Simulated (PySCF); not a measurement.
Z-matrix (Å, degrees):
```
C
H 1 1.1006
H 1 1.1006 2 108.01
H 1 1.1006 2 108.01 3 -116.58
N 1 1.4074 2 110.90 3 121.71
```
Charge 0, spin multiplicity 3.

Task: Predict the dipole moment, highest occupied spin orbital and total energy from B3LYP-D3(BJ)/def2-TZVP (PySCF).

Result: 
```json
{
  "dipole_moment": "2.22 D",
  "highest_occupied_spin_orbital": "-7.68 eV",
  "total_energy": "-94.5924 Ha"
}
```
